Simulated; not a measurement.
Gas-phase electronic energies from the program, PBE0-D4/def2-TZVP geometries. CBS: MP2 limit from def2 TZ/QZ plus the TZ coupled-cluster correction, frozen cores. DFT in def2-TZVPP. B3LYP here is the variant with VWN-RPA as its local correlation; programs differ in this. Each species was taken in one conformer, which may not be the lowest.

`B[Si](O)(F)F` + `C[SiH2]BO` → `BC[SiH2]BO` + `O[SiH](F)F`  (formal exchange of groups at a B–Si bond)

```csv
level,ΔE (kcal/mol)
B3LYP,-10.9
HF/def2-QZVPP,-8.6
```

Task: What does CCSD(T)/CBS give? (Best estimate.)

Result: The calculation gave: -12.4 kcal/mol. The listed levels differ from it by 1.5, 3.8 kcal/mol.

Largest T1 diagnostic among the species: 0.014.

In def2-TZVPP, CCSD(T) changes the Hartree–Fock value by −3.8 kcal/mol (the triples alone add −0.9 kcal/mol) and MP2 changes it by −5.7 kcal/mol.

CCSD(T)/CBS has its own doubt, a few kJ/mol and more with outer-core shells, so smaller differences from it don't rank the levels.

Wall times of runs on species here: CCSD(T)/def2-TZVPP single point (4 runs), 24 s to 7.1 min each. They ran on 2 to 4 threads of Arm Neoverse V1 or Arm Neoverse V2 (where recorded). Some shared hosts; development build.
